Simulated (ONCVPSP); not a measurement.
## PBE ONCV dataset for Be (Z = 4), non-relativistic all-electron reference.

- Element: Be
- Generator: ONCVPSP 4.0.1
- Type: optimised norm-conserving Vanderbilt (ONCV)
- Functional: PBE
- Relativity: non-relativistic
- Frozen core: [He]
- Valence charge: 2
- Reference configuration: 2s2
- Partial waves: 2s: rc 2.20 bohr, ncon 4, nbas 8, qcut 3.7 1/bohr, 2 projectors, debl 2.8 Ha; p scattering state at 0.34 Ha: rc 1.95 bohr, ncon 4, nbas 8, qcut 3.4 1/bohr, 1 projector; d scattering state at 0.05 Ha: rc 2.00 bohr, ncon 5, nbas 8, qcut 4.3 1/bohr, 2 projectors, debl 2.2 Ha
- Local potential: polynomial inside 1.60 bohr (lpopt 5, dvloc0 0 Ha)
- Core correction: none

In the p channel the program set the typed energies aside and used 0.050 Ha.

All-electron outer shells of the reference configuration (PBE, non-relativistic, ld1.x):

```
shell  level (eV)  outermost node (bohr)  outermost maximum (bohr)
   1s     -106.20                      –                      0.27
   2s       -5.61                   0.59                      2.04
```

**Question.** Estimate the cutoffs (Ha) at which the residual kinetic energy of the hardest occupied pseudo-wave falls to 1 and 0.1 mHa per electron.

**Answer.** 4.7 Ha and 6.7 Ha. The cutoffs count occupied waves only; projector 2 of the s channel, the hardest unoccupied one, needs 15 Ha at the loose tolerance.

**Question.** Does the potential have ghost states?

**Answer.** No bound ghost flagged; no localised positive-energy state flagged.

Its largest configuration-test error is +6.5 meV (2s1). 1 of 4 tests not solved or not reliable.

Cost: the ONCVPSP run behind this took 2.1 s (wall time) on one thread (processor not recorded).
